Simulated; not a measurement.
Reactions of H$_{6}$OSeSi$_{2}$, SMILES `O[SiH2][Se][SiH3]`.

Isolated molecules relaxed with PBE0-D4/def2-TZVP; ΔE leaves out vibrations. CCSD(T)/CBS adds triple-zeta CCSD(T) − MP2 to the extrapolated MP2 energy (def2 sets, frozen cores). This one scheme is used for every species. Functionals use def2-TZVPP. For As, Se outer-core shells are correlated without core-valence functions, which leaves a few kJ/mol of doubt a bond. Scalar relativity is left out up to krypton. Each species was taken in one conformer, which may not be the lowest.

| reaction | B2PLYP (kJ/mol) | PBE-D4 (kJ/mol) | CCSD(T)/CBS(def2) (kJ/mol) |
| --- | --- | --- | --- |
| `O[SiH2][Se][SiH3]` + NH₃ → `N[SiH2][Se][SiH3]` + H₂O | 43 | 36 | 38 |
| `O[SiH2][Se][SiH3]` + ethylene → `C=C[Se][SiH2]O` + SiH₄ | 97 | 94 | 103 |
| `O[SiH2][Se][SiH3]` → `O[SiH2][SeH]` + `[SiH2]` | 294 | 306 | 304 |
| `O[SiH2][Se][SiH3]` → `O[SiH]` + `[SiH3][SeH]` | 248 | 256 | 261 |
| `O[SiH2][Se][SiH3]` + `OC(O)=S` → `OC(=S)O[SiH3]` + `O[SiH2][SeH]` | -32 | -17 | -28 |
| `O[SiH2][Se][SiH3]` + `CO[AsH2]` → `CO[AsH][SiH3]` + `O[SiH2][SeH]` | 48 | 44 | 52 |
| `O[SiH2][Se][SiH3]` + acetylene → `C#C[Se][SiH3]` + silanol | 106 | 109 | 118 |

Largest T1 diagnostic: 0.016, for `OC(O)=S`.

Wall times of runs on species here (3 to 11 atoms): PBE-D4/def2-TZVPP single point (18 runs), 0.25 to 5.5 s each; PBE0-D4/def2-TZVP vibrational analysis (14 runs), 0.8 s to 13 min each. They ran on 2 to 4 threads of various AMD EPYC, Arm Neoverse and Intel Xeon processors (where recorded). Some hosts were shared, so the times are rough. The program was a development build.
